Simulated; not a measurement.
Reactions of C$_{2}$HF$_{2}$N (`N#CC(F)F`).

Program: an electronic-structure code. Geometries: PBE0-D4/def2-TZVP. ΔE: electronic, gas phase. CBS: MP2 limit from def2 TZ/QZ plus the TZ coupled-cluster correction, frozen cores. This one scheme is used for every species. Functionals use def2-TZVPP. B3LYP here is the variant with VWN-RPA as its local correlation; programs differ in this. One conformer a species, not always the lowest. Close contacts that the SMILES don't draw, and that count in the energies: O···B 1.68 Å in `BCO`.

```tsv
reaction	B3LYP-D4 (eV)	PBE0-D4 (eV)	ωB97M-V (eV)	CCSD(T)/CBS(def2) (eV)
`N#CC(F)F` + `BCO` → `BCOC(F)F` + `C#N`	-0.38	-0.29	-0.35	-0.35
`N#CC(F)F` + `F[SiH2][SiH2]Cl` → `N#C[SiH](Cl)[SiH2]F` + `FCF`	-0.83	-0.78	-0.80	-0.85
`N#CC(F)F` + `[Cl][AlH][Cl]` → `N#[C][Al]([Cl])[Cl]` + `FCF`	-1.06	-1.00	-1.04	-1.12
`N#CC(F)F` + H–F → `FC(F)F` + `C#N`	-0.28	-0.26	-0.32	-0.23
```

Largest T1 diagnostic: 0.014, for `C#N`.

Wall times of runs on species here: PBE0-D4/def2-TZVP vibrational analysis (10 runs), 1.2 s to 2.9 min each. They ran on 2 to 4 threads of Arm Neoverse V2 or Intel Xeon Platinum 8488C (where recorded). Some shared hosts; development build.
